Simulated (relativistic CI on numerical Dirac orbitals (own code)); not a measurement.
## Sensitivity of the levels of Lr90+ to α and to the nuclear radius

Method of calculation: Dirac-Coulomb-Breit CI, separate exchange-only KLI orbitals for each configuration, derivatives by finite differences, unscaled Slater integrals, QED left out (own radial code, finite nucleus).

Configuration list (outside the closed core [Ne]): 3s2 3p, 3s2 3d, 3s 3p2, 3p3, 3s 3p 3d, 3p 3d2, 3s 3d2, 3p2 3d. Levels of other configurations are missing.

With x = (α/α₀)² − 1 an excitation energy changes as ω = ω₀ + qx; K = 2q/ω₀ is the relative enhancement. Terms are leading LS components, so labels can repeat. The field-shift factor is F = δν/δ⟨r²⟩ for the transition from the lowest level.

Lowest level 3s2 3p 2P°_1/2.

| Level | ω₀ (cm⁻¹) | q (cm⁻¹) | K | F (GHz/fm²) |
| --- | --- | --- | --- | --- |
| 3s 3p2 4P_1/2 | 2504075 | 970200 | 0.775 | -121000 |
| 3s2 3p 2P°_3/2 | 15342772 | 2.417e+07 | 3.15 | -25100 |
| 3s 3p2 4P_3/2 | 17424572 | 2.5e+07 | 2.87 | -142000 |
| 3s 3p2 2D_5/2 | 17664418 | 2.503e+07 | 2.83 | -145000 |
| 3s2 3d 2D_3/2 | 17802384 | 2.476e+07 | 2.78 | -95200 |
| 3s 3p2 2P_1/2 | 18046829 | 2.508e+07 | 2.78 | -146000 |
| 3s2 3d 2D_3/2 | 18390863 | 2.479e+07 | 2.7 | -78300 |
| 3s 3p 3d 4F°_3/2 | 20015024 | 2.525e+07 | 2.52 | -150000 |
| 3s 3p 3d 2F°_5/2 | 20267267 | 2.526e+07 | 2.49 | -145000 |
| 3p3 2P°_3/2 | 20353479 | 2.571e+07 | 2.53 | -214000 |
| 3s 3p 3d 4D°_1/2 | 20640567 | 2.541e+07 | 2.46 | -145000 |
| 3s 3p 3d 2P°_3/2 | 20860405 | 2.573e+07 | 2.47 | -191000 |
| 3s2 3d 2D_5/2 | 21155014 | 2.765e+07 | 2.61 | -24900 |

At this charge energies of transitions that change n are usually good to better than 1 %, and those within a shell (Δn = 0) to a few per cent.
